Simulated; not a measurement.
Consider the formal exchange of groups at a Mo–C bond: `C[N]=[Mo]([CH3])([OH])=[N]C` + `COCS` → `C[N]=[Mo]([OH])(=[N]C)[O]C` + `CCS`.

Gas-phase electronic energies from the program, PBE0-D4/def2-TZVP geometries. CCSD(T)/CBS is the MP2 limit (def2-TZVPP, def2-QZVPP) plus CCSD(T) − MP2 in def2-TZVPP, frozen cores. This one scheme is used for every species. Functionals use def2-TZVPP. def2 core potentials past Kr. For Mo outer-core shells are correlated without core-valence functions, which leaves a few kJ/mol of doubt a bond. Each species was taken in one conformer, which may not be the lowest.

Problem. Is it downhill or uphill in electronic energy at CCSD(T)/CBS, and by how much? (Best estimate.)

Solution. The calculation gave: Downhill: ΔE = -28.7 kcal/mol.

Problem. What do these levels give: ωB97X-V, ωB97M-V, PBE, MP2/def2-TZVPP, SCS-MP2/def2-QZVPP, CCSD/CBS(def2)? (Estimate.)

Solution. Computed: ωB97X-V -29.1, ωB97M-V -28.2, PBE -28.8, MP2/def2-TZVPP -29.9, SCS-MP2/def2-QZVPP -30.0, CCSD/CBS(def2) -28.3 kcal/mol.

Largest T1 diagnostic among the species: 0.020.

Wall time of a run on species here: PBE0-D4/def2-TZVP vibrational analysis, 50 s. It ran on 4 threads of Intel Xeon Platinum 8259CL. Shared host; development build.
